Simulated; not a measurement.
Task: Name a neutral molecule of C, N, Si, Te and H with LUMO energy (ωB97M-V/def2-TZVPP) between 0.55 and 0.85 eV and LUMO energy (PBE/def2-TZVPP) between -2.20 and -1.90 eV (PBE0-D4/def2-TZVP geometry).

Result: `C1N[SiH2][Te]1` (0.60 eV, -2.01 eV); `N=C[Te][SiH3]` (0.62 eV, -1.92 eV). Other molecules can fit too; these were computed, each in one conformer that needn't be the lowest.

Wall-clock times of runs on species here: PBE0-D4/def2-TZVP relaxation (2 runs), 17 to 52 s each. They ran on 4 threads of Arm Neoverse V2. Shared hosts; development build.
